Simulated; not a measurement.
Reactions of CH6GeSeSi, SMILES `[SiH3][GeH]1[CH2][Se]1`.

Computed with an electronic-structure code on PBE0-D4/def2-TZVP structures; ΔE is electronic, products minus reactants. CCSD(T)/CBS is the MP2 limit (def2-TZVPP, def2-QZVPP) plus CCSD(T) − MP2 in def2-TZVPP, frozen cores. This one scheme is used for every species. Functionals use def2-TZVPP. def2 core potentials past Kr. For As, Ge, In, Se outer-core shells are correlated without core-valence functions, which leaves a few kJ/mol of doubt a bond. Scalar relativity is left out up to krypton. One conformer a species, not always the lowest.

| reaction | ωB97M-V (kcal/mol) | CCSD(T)/CBS(def2) (kcal/mol) |
| --- | --- | --- |
| `[SiH3][GeH]1[CH2][Se]1` + `C=CCO` → `C=CCO[SiH3]` + `[CH2]1[GeH2][Se]1` | -13.3 | -12.3 |
| `[SiH3][GeH]1[CH2][Se]1` + `C=NC=O` → `O=C/N=C\[SiH3]` + `[CH2]1[GeH2][Se]1` | 9.0 | 10.1 |
| `[SiH3][GeH]1[CH2][Se]1` + `[Cl][InH][Cl]` → `[SiH3][In]([Cl])[Cl]` + `[CH2]1[GeH2][Se]1` | -3.5 | -3.5 |
| `[SiH3][GeH]1[CH2][Se]1` + `N[AsH2]` → `N[AsH][SiH3]` + `[CH2]1[GeH2][Se]1` | 0.8 | 1.4 |
| `[SiH3][GeH]1[CH2][Se]1` + `NBO` → `OBN[SiH3]` + `[CH2]1[GeH2][Se]1` | -4.3 | -3.6 |
| `[SiH3][GeH]1[CH2][Se]1` + `B[SiH2]CS` → `B[SiH2]CS[SiH3]` + `[CH2]1[GeH2][Se]1` | -6.3 | -5.6 |

Largest T1 diagnostic: 0.017, for `O=C/N=C\[SiH3]`.

Wall times of runs on species here (4 to 14 atoms): PBE0-D4/def2-TZVPP single point (14 runs), 1.3 to 6 s each; PBE0-D4/def2-TZVP vibrational analysis (13 runs), 38 s to 3.8 min each. They ran on 2 to 4 threads of various Arm Neoverse and Intel Xeon processors (where recorded). Some hosts were shared, and the program was a development build.
